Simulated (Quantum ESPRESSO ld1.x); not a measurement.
ld1.x (Quantum ESPRESSO 7.5) input

```
 &input
    atom='Cm',
    iswitch=1,
    rel=1,
    dft='RXC-VWN',
    config='[Rn] 5f5.5 6d1.5',
    verbosity='high',
    prefix='ld1',
    max_out_wfc=37,
    file_charge='ld1.rho',
 /
```

Command: `OMP_NUM_THREADS=1 ld1.x < ld1.in > ld1.out`

Standard output:

```
     Program LD1 v.7.5 starts

     --------------------------- All-electron run ----------------------------

     scalar relativistic calculation

     atomic number is 96.00
     dft =RXC-VWN   lsd =0 sic =0 latt =0  beta=0.20 tr2=1.0E-14
     Exchange-correlation= RXC-VWN
                           (   3   2   0   0   0   0   0)
     mesh =2147 r(mesh) =  99.84828 a.u. xmin = -8.00 dx = 0.00800
     1 Ry =  13.60569312 eV, c = 137.03599908

     n l     nl                  e(Ry)          e(Ha)          e(eV)
     1 0     1S 1( 2.00)   -9408.749367225   -4704.374683613-128012.5565616
     2 0     2S 1( 2.00)   -1791.728041945    -895.864020972 -24377.7018986
     2 1     2P 1( 6.00)   -1466.827958939    -733.413979470 -19957.2110736
     3 0     3S 1( 2.00)    -460.957814452    -230.478907226  -6271.6505661
     3 1     3P 1( 6.00)    -371.637654133    -185.818827067  -5056.3878751
     4 0     4S 1( 2.00)    -122.348725136     -61.174362568  -1664.6392082
     4 1     4P 1( 6.00)     -93.197330462     -46.598665231  -1268.0142782
     3 2     3D 1(10.00)    -299.472442317    -149.736221158  -4074.5301490
     5 0     5S 1( 2.00)     -29.791885521     -14.895942761   -405.3392520
     5 1     5P 1( 6.00)     -20.525099151     -10.262549576   -279.2582004
     4 2     4D 1(10.00)     -65.699375469     -32.849687735   -893.8855410
     6 0     6S 1( 2.00)      -6.282551551      -3.141275776    -85.4784684
     5 2     5D 1(10.00)     -11.262375054      -5.631187527   -153.2324188
     4 3     4F 1(14.00)     -37.067397858     -18.533698929   -504.3276401
     6 1     6P 1( 6.00)      -3.962730252      -1.981365126    -53.9156917
     5 3     5F 1( 5.50)      -2.757303923      -1.378651961    -37.5150310
     6 2     6D 1( 1.50)      -1.889042547      -0.944521274    -25.7017332

     final scf error:  6.2E-15 reached in  32 iterations

     Etot =  -62263.714244 Ry,  -31131.857122 Ha, -847140.988698 eV

     Ekin =   74458.787573 Ry,   37229.393786 Ha, 1013063.414024 eV
     Encl = -158684.145512 Ry,  -79342.072756 Ha,-2159007.787322 eV
     Eh   =   22801.207582 Ry,   11400.603791 Ha,  310226.233201 eV
     Exc  =    -839.563887 Ry,    -419.781943 Ha,  -11422.848601 eV

     normalization and overlap integrals

     s(1S/1S) =  1.000000  <r> =   0.0128  <r2> =    0.0002  r(max) =   0.0076
     s(1S/2S) = -0.060010
     s(1S/3S) = -0.026165
     s(1S/4S) = -0.013387
     s(1S/5S) = -0.006885
     s(1S/6S) = -0.003172
     s(2S/2S) =  1.000000  <r> =   0.0539  <r2> =    0.0035  r(max) =   0.0454
     s(2S/3S) = -0.017385
     s(2S/4S) = -0.008449
     s(2S/5S) = -0.004291
     s(2S/6S) = -0.001971
     s(2P/2P) =  1.000000  <r> =   0.0508  <r2> =    0.0032  r(max) =   0.0393
     s(2P/3P) = -0.012907
     s(2P/4P) = -0.005991
     s(2P/5P) = -0.002923
     s(2P/6P) = -0.001215
     s(3S/3S) =  1.000000  <r> =   0.1391  <r2> =    0.0222  r(max) =   0.1284
     s(3S/4S) = -0.006312
     s(3S/5S) = -0.003074
     s(3S/6S) = -0.001399
     s(3P/3P) =  1.000000  <r> =   0.1443  <r2> =    0.0242  r(max) =   0.1326
     s(3P/4P) = -0.005130
     s(3P/5P) = -0.002400
     s(3P/6P) = -0.000989
     s(4S/4S) =  1.000000  <r> =   0.2997  <r2> =    0.1013  r(max) =   0.2858
     s(4S/5S) = -0.002274
     s(4S/6S) = -0.001005
     s(4P/4P) =  1.000000  <r> =   0.3247  <r2> =    0.1196  r(max) =   0.3072
     s(4P/5P) = -0.001819
     s(4P/6P) = -0.000730
     s(3D/3D) =  1.000000  <r> =   0.1314  <r2> =    0.0202  r(max) =   0.1086
     s(3D/4D) = -0.003776
     s(3D/5D) = -0.001580
     s(3D/6D) = -0.000504
     s(5S/5S) =  1.000000  <r> =   0.6136  <r2> =    0.4207  r(max) =   0.5872
     s(5S/6S) = -0.000684
     s(5P/5P) =  1.000000  <r> =   0.6922  <r2> =    0.5376  r(max) =   0.6516
     s(5P/6P) = -0.000488
     s(4D/4D) =  1.000000  <r> =   0.3357  <r2> =    0.1295  r(max) =   0.3096
     s(4D/5D) = -0.001343
     s(4D/6D) = -0.000419
     s(6S/6S) =  1.000000  <r> =   1.3211  <r2> =    1.9459  r(max) =   1.2259
     s(5D/5D) =  1.000000  <r> =   0.8011  <r2> =    0.7279  r(max) =   0.7288
     s(5D/6D) = -0.000272
     s(4F/4F) =  1.000000  <r> =   0.3276  <r2> =    0.1250  r(max) =   0.2660
     s(4F/5F) = -0.000725
     s(6P/6P) =  1.000000  <r> =   1.6124  <r2> =    2.9111  r(max) =   1.4501
     s(5F/5F) =  1.000000  <r> =   1.1402  <r2> =    1.5509  r(max) =   0.9045
     s(6D/6D) =  1.000000  <r> =   2.2853  <r2> =    5.9087  r(max) =   1.9653

     ------------------------ End of All-electron run ------------------------
```

Run on one thread of a shared host, so times are rough (Intel(R) Xeon(R) Processor @ 2.60GHz): 0.76 s of CPU time, 0.79 s wall, 32 iterations on 2147 mesh points.
